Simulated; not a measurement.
Coupled-cluster diagnostics for Ga(TeMe2)H3 (C₂H₉GaTe).

Geometry of the singlet (PBE-D4/def2-SVP):

Cartesian coordinates in Å:
```
Ga -2.115 0.707 0.047
Te 0.537 0.725 0.920
C 1.376 0.797 -1.078
C 0.656 -1.434 1.074
H 0.760 0.146 -1.726
H 2.431 0.471 -1.051
H 1.306 1.846 -1.421
H 0.120 -1.865 0.208
H 1.715 -1.749 1.099
H 0.147 -1.719 2.013
H -2.256 2.227 -0.389
H -2.806 0.233 1.397
H -1.871 -0.384 -1.092
```

In the def2 sets Te takes a core potential; there is no spin–orbit coupling. Correlated methods freeze 15 core orbitals; core or outer-core shells of Ga, Te are correlated, in sets that lack core-valence functions.

Q: Estimate the CCSD(T) correlation energy, the shares of MP2 and (T), T1 and the reference's ⟨S²⟩ for: charge 0, singlet, own geometry in def2-TZVP; and the rough time on 2 threads of AMD EPYC 7R13 on a shared host and a share (18 GiB) of an NVIDIA H100 80GB HBM3.

A: 
```json
{"state": "charge 0, singlet, own geometry", "basis": "def2-TZVP", "correlation (eV)": "-30.462", "MP2 share (%)": "95.1", "(T) share (%)": "3.2", "T1": "0.012", "⟨S²⟩ (pure)": "0.00 (0.00)", "wall time": "5.5 s"}
```
Customary marks for T1 are 0.02 (closed shells), 0.045 (open shells) and about 0.05 (3d metals). T1 stays under 0.02 throughout.
